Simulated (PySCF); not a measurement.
Compounds:

A. `CCC1=CC(NC=O)=C[SiH2]1`
B. `InChI=1S/C4H12NPSi3/c6-8-9(7)5-3-1-2-4-5/h1-4,9H,6,8H2,7H3/t9-/m0/s1`
C. SMILES COC(=O)c1oc([SiH3])cp1

Spectrum 1. 1H NMR (500 MHz, computed): δ 6.62 (m, 2H), 6.61 (m, 2H), 5.62 (m, 1H), 4.29 (m, 1H), 3.98 (m, 1H), 3.50 (d, 3H), 1.10 (m, 2H). 13C{1H} NMR (computed): δ 129.1 (CH), 118.7 (CH).

Spectrum 2. 1H NMR (500 MHz, computed): δ 7.94 (m, 1H), 4.59 (s, 3H), 4.23 (s, 3H). 13C{1H} NMR (computed): δ 195.5 (C), 168.6 (C), 164.9 (C), 148.8 (CH), 50.6 (CH3).

Spectrum 3. 1H NMR (500 MHz, computed): δ 8.40 (s, 1H), 8.15 (d, 1H), 6.46 (br, 1H), 4.51 (m, 2H), 4.43 (m, 1H), 2.63 (q, 2H), 1.30 (t, 3H). 13C{1H} NMR (computed): δ 163.0 (C), 160.2 (C), 158.6 (CH), 143.1 (CH), 97.1 (CH), 31.8 (CH2), 13.7 (CH3).

Computed data (PySCF 2.14): NMR shieldings at PBE0/pcSseg-1/GIAO, structure optimised with GFN2-xTB. Fast rotation and ring inversion assumed for equivalent nuclei, no relativistic terms, one conformer, in vacuum.

Shifts are taken against calculated references (same method and geometry level): TMS for 1H (σ = 31.72 ppm) and 13C (σ = 186.93 ppm). Splittings of carbon signals by F and P are missing where no couplings were computed. Where no couplings were computed, multiplicities follow the n + 1 count of equivalent neighbours, and m marks all less simple cases (inequivalent or close neighbours, rings, F or P nearby). Acid and N–H amide carbonyl carbons lie up to 10 ppm further downfield in solution (hydrogen bonding). Shifts are as computed. Against solution values, carbons near 30 ppm lie about +3 ppm off and those near 130 ppm about +5 ppm. Of 1211 compounds with measured shifts, 218 miss one by over three times the rms of a fit or turn the order of signals round; such compounds aren't used in these exercises. OH and NH positions are gas-phase values without hydrogen bonding to other molecules.

Task: Which spectrum belongs to which compound?

Result: 1–B, 2–C, 3–A.

- Spectrum 1 (B): 2 13C signals; δH 6.62 is the hydrogen on an aromatic CH next to a ring nitrogen; δH 6.61 is the hydrogen on an aromatic CH.
- Spectrum 2 (C): 5 13C signals; δC 164.9 is an ester carbonyl carbon; δC 50.6 is a methyl carbon bonded to O.
- Spectrum 3 (A): 7 13C signals; δC 163.0 is a fully substituted alkene carbon; δC 160.2 is an alkene carbon bearing nitrogen.

Run times: 3 timed runs behind this (PBE0/pcSseg-1 NMR shielding; inputs of 17 to 21 atoms) needed 48 s to 2.1 min of wall time each, on one thread of Arm Neoverse N1 or Arm Neoverse V1. The hosts were shared with other jobs, which can slow a run.
